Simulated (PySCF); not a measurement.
## Frontier levels across methods

Species: C6H6FN.
Geometry (PBE0-D3(BJ)/def2-SVP, Å), atoms numbered from 1 in this order:
```
atom  x, y, z in Å
N1     2.223   -0.020   -0.142
C2     0.851    0.090   -0.108
C3     0.218    1.333   -0.297
C4    -1.169    1.424   -0.307
C5    -1.972    0.297   -0.130
C6    -1.332   -0.922    0.056
F7    -2.066   -2.022    0.230
C8     0.049   -1.049    0.071
H9     2.754    0.825    0.018
H10    2.629   -0.845    0.276
H11    0.826    2.230   -0.440
H12   -1.639    2.399   -0.454
H13   -3.061    0.347   -0.134
H14    0.488   -2.037    0.217
```

Basis pcSseg-1 throughout (PySCF), one geometry. Isolated species at its PBE0-D3(BJ)/def2-SVP geometry, gas phase.

How do the orbital energies, the gap and the dipole change with the method?

```json
{"method": "B97-D", "kind": "GGA", "HOMO (eV)": "-4.99", "LUMO (eV)": "-0.88", "gap (eV)": "4.11", "μ (D)": "2.85", "SCF cycles": "15"}
{"method": "PBE", "kind": "GGA", "HOMO (eV)": "-5.03", "LUMO (eV)": "-0.96", "gap (eV)": "4.07", "μ (D)": "2.84", "SCF cycles": "15"}
{"method": "KT2", "kind": "GGA", "HOMO (eV)": "-5.08", "LUMO (eV)": "-0.96", "gap (eV)": "4.12", "μ (D)": "2.82", "SCF cycles": "15"}
{"method": "BP86", "kind": "GGA", "HOMO (eV)": "-5.14", "LUMO (eV)": "-1.07", "gap (eV)": "4.07", "μ (D)": "2.86", "SCF cycles": "15"}
{"method": "B97-2", "kind": "global hybrid", "HOMO (eV)": "-5.87", "LUMO (eV)": "-0.16", "gap (eV)": "5.72", "μ (D)": "2.87", "SCF cycles": "14"}
{"method": "PBE0", "kind": "global hybrid", "HOMO (eV)": "-6.11", "LUMO (eV)": "-0.12", "gap (eV)": "5.99", "μ (D)": "2.88", "SCF cycles": "14"}
{"method": "HF", "kind": "Hartree–Fock", "HOMO (eV)": "-8.25", "LUMO (eV)": "3.44", "gap (eV)": "11.69", "μ (D)": "2.94", "SCF cycles": "12"}
{"method": "LC-wPBE", "kind": "range-separated hybrid", "HOMO (eV)": "-8.57", "LUMO (eV)": "1.96", "gap (eV)": "10.53", "μ (D)": "2.81", "SCF cycles": "13"}
```

The HOMO spans 3.58 eV, from B97-D down to LC-wPBE, and the gap runs from 4.07 eV (PBE) to 11.69 eV (HF). Over the methods B97-D (0 %), PBE (0 %), KT2 (0 %), BP86 (0 %), B97-2 (21 %), PBE0 (25 %), HF (100 %), a straight line through the gap against the share of exact exchange rises by 0.76 eV for each 10 % (correlation coefficient 1.000). The dipole ranges from 2.81 D (LC-wPBE) to 2.94 D (HF). This basis has no diffuse functions.

The vertical ΔSCF ionisation energy at CAM-B3LYP/def2-SVPD is 8.10 eV; −ε(HOMO) comes closest to it with HF (8.25 eV).

Cost: 8 timed runs behind this (inputs of 14 atoms) needed 6.5 s to 2.1 min of wall time each (median 21 s), on one thread (processor not recorded). For example: HF/pcSseg-1 NMR shielding, 6.5 s; B97-2/pcSseg-1 NMR shielding, 13 s; PBE/pcSseg-1 NMR shielding, 21 s; B97-D/pcSseg-1 NMR shielding, 21 s; LC-wPBE/pcSseg-1 NMR shielding, 28 s; TDDFT CAM-B3LYP/def2-SVPD, 2.1 min. The times give a sense of scale, and aren't a controlled comparison.
